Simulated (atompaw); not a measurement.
# curium (Cm): one change to a PAW (atompaw) potential, before and after

Cm (Z = 96), PAW, made with atompaw 4.2.0.5 (PBE, scalar-relativistic). Core [Rn], reference 5f7 6d1 7s1.5 7p0 (charge +0.5). Waves: 7s (bound): rc 3.00 bohr; 7s channel at 0.45 Ry: rc 3.00 bohr; 7p (bound, empty): rc 3.00 bohr; 7p channel at 1.3 Ry: rc 3.00 bohr; 6d (bound): rc 3.00 bohr; 6d channel at -0.05 Ry: rc 3.00 bohr; 5f (bound): rc 1.80 bohr; 5f channel at 0.25 Ry: rc 1.80 bohr. Local part: vpsmatchnc scheme with l = 4 at 0 Ry, radius 2.25 bohr. Core correction: smooth core density matched at 2.50 bohr. Augmentation charge: sinc compensation charge, radius 2.40 bohr; PAW radius 3.00 bohr; waves and projectors: custom polynom2 7 10 vanderbiltortho.

Change: all radii scaled by about 1.11 (s 3.32, p 3.32, d 3.32, f 2.00 bohr); local potential vpsmatchnc scheme with l = 4 at 0 Ry, radius 2.48 bohr; augmentation sinc compensation charge, radius 2.66 bohr; PAW radius 3.32 bohr; waves and projectors: custom polynom2 7 10 vanderbiltortho; core correction smooth core density matched at 2.76 bohr.

Cutoffs: the cutoffs (Ry, on a coarse ladder) from which the occupation-weighted sum of valence levels, in a spherical-Bessel basis at the reference potential, stays within 10 and 1 mRy of its value at 400 Ry; they do not see the model core or the augmentation charge, which bear on the density cutoff.

Question: What does the change do?

Answer: The potential gets softer (140 Ry and 300 Ry → 35 Ry and 160 Ry); both files keep a bound ghost (p, s). A larger radius leaves more room for a smooth pseudo-wave, so fewer plane waves are needed.

| quantity | base | changed |
| --- | --- | --- |
| cutoff, loose | 140 Ry | 35 Ry |
| cutoff, tight | 300 Ry | 160 Ry |
| loose cutoff by channel (10 mRy a level) | s 6 Ry, d 10 Ry, f 25 Ry | s 6 Ry, d 8 Ry, f 25 Ry |
| bound ghosts | s, p | s, p |
| lowest overlap eigenvalue by channel | s 0.04, p 0.67, d 0.89, f 0.93 | s 0.18, p 0.68, d 0.89, f 0.95 |

 A true bound ghost makes a file unfit for plane-wave use even where its test errors are small: the radial tests pick states by their node count and pass the ghost by. The cutoffs see the waves, projectors and local potential, not the compensation charge or the core.

Of two timed runs behind this, the shorter needed 16 s of wall time and the longer 17 s, on one thread (processor not recorded).
